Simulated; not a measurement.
The numbers below are computed, except where a source is named.
Problem. Coulomb parameter of the 5d shell of the tungsten ion W2+ in the model configuration [Xe] 4f14 5d3 6s1, as a second difference U = [E(n + 0.25) + E(n - 0.25) - 2 E(n)] / (0.25)^2 with all orbitals relaxed. "Bare": the charge of the atom changes with n. "Screened": the 6s shell takes up the change at fixed total charge, which measures U(5d,5d) + U(6s,6s) - 2 U(5d,6s). Code: a radial shooting solver on a logarithmic mesh with Libxc functionals. Model: scalar-relativistic Kohn-Sham, PBEsol, spin-unpolarised, spherical densities, finite nucleus; Fermi nuclear charge, rms radius 5.3658 fm. Estimate both.

Solution. U(bare) = 10.953 eV, U(screened by 6s) = 0.873 eV, against the Slater integral F0(5d,5d) = 13.554 eV with frozen orbitals.

Run times: 5 timed runs behind this needed 0.13 s of wall time each, on one thread (processor not recorded).
